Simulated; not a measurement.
Species: CH$_{7}$ClNSi$_{2}$, net charge 0, doublet state. It need not be the lowest isomer of its formula. SMILES: C[Si@H](Cl)N[SiH2]
Structure (B3LYP-D3(BJ)/def2-TZVP minimum search):
```
Si
N 1 1.7239
H 2 1.0133 1 114.15
Si 2 1.7401 3 113.79 1 166.79
H 1 1.4756 2 108.49 3 -43.23
H 4 1.4875 2 107.86 3 157.84
H 4 1.4903 6 110.38 2 117.51
C 1 1.8548 5 113.29 2 123.56
H 8 1.0909 1 111.20 5 175.37
H 8 1.0910 9 107.92 1 120.42
H 8 1.0915 9 108.42 10 117.52
Cl 1 2.0839 5 105.01 2 -118.74
```
Charge 0, spin multiplicity 2.

Wanted: atomisation energy (electronic, to ground-state atoms), in kcal/mol. Correlated levels leave the core frozen unless marked. UHF or UKS for open shells. Spin-orbit coupling is left out. No relativistic terms. The coupled-cluster limit lacks core correlation, which all-electron functionals hold. CBS marks a two-point X^-3 extrapolation of the correlation energy; Hartree-Fock from the larger set.

```tsv
level	program	atomisation energy (kcal/mol)	minus last row
PBE0-D3(BJ)/def2-TZVP	unnamed code + dftd3	969.2	-4.8
BHLYP/def2-TZVPD	unnamed code	943.9	-30.1
B2PLYP/def2-TZVPD	unnamed code	955.6	-18.4
RI-MP2/cc-pV(Q+d)Z	unnamed code	970.7	-3.3
SCS-MP2/cc-pV(T+d)Z	unnamed code	953.5	-20.5
CCSD/STO-3G	unnamed code	1005.2	31.2
CCSD(T)/CBS(cc-pV(T+d)Z,cc-pV(Q+d)Z)	unnamed code	974.0	0.0
```
